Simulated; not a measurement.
Species: Rn V. Configuration: [Xe] 4f14 5d9.5 6s2 6p2.5 (fractional occupations, a model configuration). Calculated with a radial shooting solver on a logarithmic mesh with Libxc functionals: scalar-relativistic Kohn-Sham, PW91, spin-polarised, spherical densities, finite nucleus; open shells are filled with parallel spins first (spin-orbit coupling, left out, can overturn this in heavy ions); Fermi nuclear charge, rms radius 5.6915 fm.

Normalised radial functions P(r) = r R(r), r in bohr:

```
   r/bohr * 5d up, o 6s down, + 5f up (the largest magnitude, 1.1, reaches the edge; | marks zero, & curves that meet)
 0.001918                             & o
 0.003002                             & o
 0.004699                             &  o
 0.007355                             &  o
  0.01142                             & o
  0.01788                             &*
  0.02798                          o  + *
  0.04379                         o   +    *
  0.06854                             o+       *
   0.1073                             | +   o   *
   0.1679                             |*o  +
   0.2607                *    o       |      +
   0.4081                     *       |o  +
   0.6387                        +    |           o    *
   0.9997               +       o     |                          *
    1.565      o    +                 |             *
    2.449               + o           |  *
    3.833                       +   o *
    5.952                            +&
```

5d up: eigenvalue -92.585 eV, 2 radial nodes at r = 0.171, 0.479 bohr, <r> = 1.06 bohr, 90 % of the charge inside 1.56 bohr. 6s down: eigenvalue -62.068 eV, 5 radial nodes at r = 0.0173, 0.0702, 0.180, 0.402, 0.899 bohr, <r> = 1.72 bohr, 90 % of the charge inside 2.44 bohr. 5f up (empty): eigenvalue -26.759 eV, 1 radial node at r = 0.517 bohr, <r> = 1.99 bohr, 90 % of the charge inside 3.14 bohr.

Timing: the calculation behind this took 0.33 s (wall time) on one thread (processor not recorded).
